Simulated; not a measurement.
All-electron atom: U+ in [Rn] 5f4 7s1 (not the ground configuration). All-electron calculation, scalar-relativistic Kohn-Sham, PBE, spin-polarised, spherical densities, finite nucleus; open shells are filled with parallel spins first (spin-orbit coupling, left out, can overturn this in heavy ions); Fermi nuclear charge, rms radius 5.8571 fm. Program: a radial shooting solver on a logarithmic mesh with Libxc functionals.

Unscreened Slater integrals over Kohn-Sham orbitals (cm^-1). They are taken over the spin-up orbitals.

F0(5f,5f): 129330
F2(5f,5f): 61764
F4(5f,5f): 39477
F6(5f,5f): 28679
F0(5f,7s): 63925
G3(5f,7s): 5740.9
F0(5f,6p): 114500
F2(5f,6p): 53212
G2(5f,6p): 40019
G4(5f,6p): 28551
F0(5f,6s): 130210
G3(5f,6s): 43611
F0(7s,7s): 51565
F0(7s,6p): 62885
G1(7s,6p): 6512.5
F0(7s,6s): 64421
G0(7s,6s): 2655.9
F0(6p,6p): 107210
F2(6p,6p): 58470
F0(6p,6s): 117490
G1(6p,6s): 72881
F0(6s,6s): 132910

Derived for the open shells (J is the average intra-shell exchange parameter used in DFT+U). 5f: F4/F2 = 0.639, F6/F2 = 0.464, J = (286 F2 + 195 F4 + 250 F6)/6435 = 5056 cm^-1.

Cost: the calculation behind this took 0.43 s on one thread (processor not recorded).
